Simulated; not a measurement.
**Reading a saddle point**

A first-order saddle point of InH₃Cl₂O, closed shell, PBE0-D4/def2-TZVP, with one imaginary mode of 1233i cm⁻¹:

In1  (-0.749, 0.245, -0.081)
H2  (0.069, -1.406, 0.748)
Cl3  (-1.369, -0.141, -2.268)
Cl4  (-2.043, 1.425, 1.406)
H5  (0.838, -0.853, 0.560)
O6  (1.332, 0.338, 0.197)
H7  (1.922, 0.392, -0.562)
(Å)

Computed with an electronic-structure code (basis: def2-TZVPP and def2-QZVPP); correlated methods freeze the cores. Filled d shells of the heavier atoms are correlated. Core potentials replace the inner electrons of the atoms past krypton. The def2 sets are not built for correlating such inner shells, so the correlated values are less sure here. Extrapolation: Hartree–Fock as exp(−7.88 √X), correlation as X^−2.97.

**Question.** Which contacts change along the imaginary mode, and what lies on either side? (Judge from chemistry; the calculation decides.)

**Answer.** The calculation gives: The step is InHCl₂ ([Cl][InH][Cl]) + H₂O → InHCl₂O ([OH][In]([Cl])[Cl]) + H₂, with the molecules in contact on both sides. Shortening one way: In1–O6, H2–H5; lengthening the same way: In1–H2, H5–O6.
| pair | one side (Å) | saddle (Å) | other side (Å) |
| --- | --- | --- | --- |
| In1–O6 | 2.34 | 2.10 | 1.96 |
| H2–H5 | 3.32 | 0.97 | 0.75 |
| In1–H2 | 1.70 | 2.02 | 2.73 |
| H5–O6 | 0.96 | 1.34 | 2.99 |

**Question.** Which side is lower, and how far does the saddle lie above each? (An estimate is asked for; the value comes from the calculation.)

**Answer.** The calculation gives: The side with In1–H2, H5–O6 short is lower by 15.96 kcal/mol; the saddle lies 37.17 kcal/mol above it and 21.22 kcal/mol above the other (CCSD(T) at an estimated basis limit (MP2 extrapolated from triple and quadruple zeta, plus CCSD(T) − MP2 in triple zeta); electronic energies).

T1 diagnostic: at most 0.014.

The step is the kind of ligand exchange by which a precursor binds to a hydroxyl group, or is hydrolysed, in atomic layer deposition of oxides.

Labels in which every atom is bracketed show which atoms are joined, not bond orders.

For scale, one of the runs: CCSD(T)/def2-TZVPP, 207 basis functions, launched by `dft run in.yaml --threads 4 --pin off --events-out ev --progress --plain --max-ram 9574MiB`. Time: 79 s of wall clock on 4 CPU threads of an Arm Neoverse V2; the host was shared. Peak host memory: 2.9 GiB.
